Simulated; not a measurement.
Reaction (isomerisation): `C=[N][GeH]1[CH2][O]1` → `[GeH3][CH]1N=CO1`

Calculated with an electronic-structure code (gas phase, PBE0-D4/def2-TZVP geometries, no zero-point term in ΔE). CCSD(T)/CBS adds triple-zeta CCSD(T) − MP2 to the extrapolated MP2 energy (def2 sets, frozen cores). Functionals use def2-TZVPP. B3LYP here is the variant with VWN-RPA as its local correlation; programs differ in this. For Ge outer-core shells are correlated without core-valence functions, which leaves a few kJ/mol of doubt a bond. Scalar relativity is left out up to krypton. One conformer a species, not always the lowest.

`C=[N][GeH]1[CH2][O]1`:

```xyz
10

C     0.912   -1.636   -0.702
N     0.611   -0.617   -1.384
Ge   -0.534    0.625   -0.644
C    -0.277    1.294    1.111
O    -1.146    0.159    1.018
H     1.605   -2.371   -1.127
H     0.526   -1.854    0.302
H    -1.615    1.077   -1.615
H     0.677    1.105    1.606
H    -0.758    2.218    1.433
```

`[GeH3][CH]1N=CO1`:

```xyz
10

Ge   -0.928   -1.196   -0.252
C     0.610   -0.102    0.327
N     1.189    0.735   -0.718
C     0.749    1.707   -0.011
O     0.172    1.105    1.055
H    -1.592   -1.818    0.986
H    -0.410   -2.302   -1.180
H    -1.900   -0.267   -0.985
H     1.348   -0.647    0.920
H     0.761    2.784   -0.141
```

```
             level  ΔE (kJ/mol)  difference from CCSD(T)/CBS
            PBE-D4         24.6                         -9.7
         r2SCAN-D4         28.5                         -5.8
           PBE0-D4         17.8                        -16.5
          B3LYP-D4         33.4                         -0.9
           ωB97X-V         15.5                        -18.8
            B2PLYP         34.2                         -0.1
              PBE0         17.7                        -16.6
     HF/def2-TZVPP         20.6                        -13.7
    MP2/def2-TZVPP         30.8                         -3.5
SCS-MP2/def2-TZVPP         30.7                         -3.6
   CCSD/def2-TZVPP         26.7                         -7.6
     HF/def2-QZVPP         22.0                        -12.3
    MP2/def2-QZVPP         34.7                          0.4
SCS-MP2/def2-QZVPP         34.3                          0.0
      HF/CBS(def2)         22.2                        -12.1
     MP2/CBS(def2)         36.7                          2.4
       CCSD(T)/CBS         34.3                            0
```

Largest T1 diagnostic among the species: 0.015.

From PBE to PBE0 (25 % exact exchange), in def2-TZVPP and without D4, ΔE moves by −6.9 kJ/mol. In def2-TZVPP, CCSD(T) changes the Hartree–Fock value by +7.7 kJ/mol (the triples alone add +1.7 kJ/mol) and MP2 changes it by +10.2 kJ/mol.

CCSD(T)/CBS has its own doubt, a few kJ/mol and more with outer-core shells, so smaller differences from it don't rank the levels.

Wall times of runs on species here (10 atoms): PBE-D4/def2-TZVPP single point (2 runs), 1.1 to 1.6 s each; PBE0-D4/def2-TZVPP single point (2 runs), 1.2 to 2 s each; B3LYP-D4/def2-TZVPP single point (2 runs), 1.9 to 3.1 s each; wB97X-V/def2-TZVPP single point (2 runs), 2.9 to 4.8 s each; PBE0-D4/def2-TZVP relaxation (2 runs), 14 to 28 s each; CCSD(T)/def2-TZVPP single point (2 runs), 63 s to 1.8 min each. They ran on 4 threads of AMD EPYC 9R45 or Intel Xeon Platinum 8488C. The hosts were shared with other jobs. The program was a development build.
